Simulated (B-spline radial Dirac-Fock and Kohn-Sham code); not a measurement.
**Elastic scattering of 132 keV electrons by the Ra atom**

Calculated with a radial B-spline solver, using relativistic (Dirac) partial waves in the static field of the Dirac-Fock atom with Furness-McCarthy exchange, without polarisation or absorption potentials.

The run's input, task.json:

```json
{"items": [{
  "Z": 88,
  "q": 0,
  "cfg": [[1, 0, 2], [2, 0, 2], [2, 1, 6], [3, 0, 2], [3, 1, 6], [3, 2, 10], [4, 0, 2], [4, 1, 6], [4, 2, 10], [4, 3, 14], [5, 0, 2], [5, 1, 6], [5, 2, 10], [6, 0, 2], [6, 1, 6], [7, 0, 2]],
  "A": 226,
  "rrms": 5.7211,
  "do": "elastic",
  "energies": [[132000.0, 0]],
  "theta": [0, 0.5, 1, 2, 4, 8, 12, 16, 24, 32, 45, 60, 75, 90, 105, 120, 135, 150, 165, 180]
}]}
```

Command: `python xray2_run.py task.json out`

```csv
θ (°),dσ/dΩ (a₀²/sr),Sherman function
0,2100,0.000
0.5,591,0.000
1,176,0.000
2,33.3,0.000
4,4.47,0.000
8,0.478,0.000
12,0.121,0.002
16,0.0437,0.005
24,0.0104,0.017
32,0.00382,0.030
45,0.00125,0.026
60,0.000537,-0.044
75,0.000296,-0.165
90,0.000187,-0.302
105,0.000130,-0.420
120,9.70e-05,-0.485
135,7.77e-05,-0.473
150,6.64e-05,-0.378
165,6.05e-05,-0.210
180,5.87e-05,0.000
```

The total elastic cross section is 0.926 a₀², the first transport cross section 0.00413 a₀² and the second, weighted with (3/2) sin²θ, 0.00911 a₀². The mean deflection is ⟨1 − cos θ⟩ = 0.00446, and 0.071 % of the collisions scatter beyond 90°.

Phase shifts modulo π (rad) for κ = −1 to −5: 1.187, 0.012, -0.551, -0.911, -1.171.
